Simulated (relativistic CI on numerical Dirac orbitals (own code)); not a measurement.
# Rn²⁺: what numerical and physical settings do to a radial Dirac CI calculation

Reference input:

```
atom Rn  Z=86  charge=2  electrons=84
nucleus A=222  rms_radius_fm=5.6915
hamiltonian dirac-coulomb  breit=on  qed=on  c_scale=1
orbitals kli  potential=per-configuration
slater_scale 1
correlation none
mixing on
grid step=0.0125 r_max=86.5
scf mixing=0.4 start=green max_iterations=150 tolerance=2e-08 node_fill=0.05
configurations
  [Xe] 4f14 5d10 6s2 6p4
  [Xe] 4f14 5d10 6s2 6p3 6d
  [Xe] 4f14 5d10 6s 6p5
  [Xe] 4f14 5d10 6s2 6p2 6d2
  [Xe] 4f14 5d10 6s2 6p3 6f
end
```

Computed lowest total energy -23551.05550 Ha, first excitation 11857.6 cm⁻¹, 63 SCF steps. Runs with settings changed; * marks those that are bad on purpose:

```tsv
Changed	Outcome	Lowest level	ΔE (Ha)	First excitation (cm⁻¹)	SCF steps	Message
grid step 0.006, SCF mixing 0.1	converged	6s2 6p4 3P_2	-0.000223	11857.6	94	
Slater scale 0.6, iteration limit 20	converged	6s2 6p4 3P_2	0.0145	7823.8	63	
start potential bare	converged	6s2 6p4 3P_2	-2.94e-09	11857.6	115	
iteration limit 20	converged	6s2 6p4 3P_2	0	11857.6	63	
configuration list: no such shell *	refused				0	configuration [Xe] 4f14 5d10 6s2 6p3 2d: l must be smaller than n
Slater scale 2 *	converged	6s2 6p4 3P_2	-0.0536	18353.9	63
```

With so few configurations and no correlation, terms lie too far apart (by 10 to 50 % near neutrality), their order can be wrong, and levels of other configurations are missing.
